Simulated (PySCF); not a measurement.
ZnMe(SMe), C₂H₆SZn (singlet state).
Geometry (PBE0-D3(BJ)/def2-SVP, Å), atoms numbered from 1 in this order:
```xyz
10
C2H6SZn angstrom
Zn     0.3359   -0.7648    0.3559
C      0.3455   -0.7976    2.2951
H     -0.6744   -0.7026    2.7000
H      0.9519    0.0257    2.7045
H      0.7687   -1.7444    2.6670
S      0.3392   -0.7485   -1.8317
C     -0.3745    0.9065   -2.1483
H     -1.3944    1.0056   -1.7497
H     -0.4265    1.0273   -3.2395
H      0.2532    1.7160   -1.7490
```

The closed-shell ground state was solved at several levels (PySCF, density fitting, gas phase, non-relativistic).

```csv
level,basis functions,HOMO (eV),LUMO (eV),gap (eV),dipole (D)
B3LYP/pcSseg-1 (pcSseg-2 on Zn),161,-6.19,-0.33,5.86,1.88
PBE0/pcSseg-1 (pcSseg-2 on Zn),161,-6.45,-0.05,6.40,1.96
PBE0/def2-SVPD,149,-6.55,-0.57,5.98,1.85
```

(1) Estimate the row for PBE/pcSseg-1 (pcSseg-2 on Zn), a basis of 161 functions; the other rows only guide the guess.

(2) Over all these levels, which gives the widest orbital gap and which the narrowest?

(3) In the pcSseg-1 (pcSseg-2 on Zn) basis, how does the gap go with the fixed share of exact exchange?

(4) How far do the dipole and the HOMO energy spread over the levels?

Answers

(1) HOMO -5.25 eV, LUMO -0.86 eV, gap 4.39 eV, dipole 1.88 D.

(2) PBE0/pcSseg-1 (pcSseg-2 on Zn) (global hybrid, 25 % exact exchange) has the widest, 6.40 eV, and PBE/pcSseg-1 (pcSseg-2 on Zn) (GGA) the narrowest, 4.39 eV. The two share the basis. From the narrowest to the widest the HOMO moves by -1.20 eV and the LUMO by +0.81 eV.

(3) PBE (0 %) 4.39 eV; B3LYP (20 %) 5.86 eV; PBE0 (25 %) 6.40 eV. Each rise in the share widens the gap here.

(4) The dipole runs from 1.85 to 1.96 D (mean 1.89 D) and the HOMO from -6.55 to -5.25 eV.

Wall time of the runs with 10 atoms in the input: B3LYP/pcSseg-1 Zn:pcSseg-2 NMR shielding, 12 s; PBE/pcSseg-1 Zn:pcSseg-2 NMR shielding, 16 s; PBE0/pcSseg-1 Zn:pcSseg-2 NMR shielding, 20 s; TDDFT PBE0/def2-SVPD, 20 s. They ran on one thread of Intel Xeon 6975P-C. Each time covers all that its run computed. The hosts were shared with other jobs, which can slow a run.
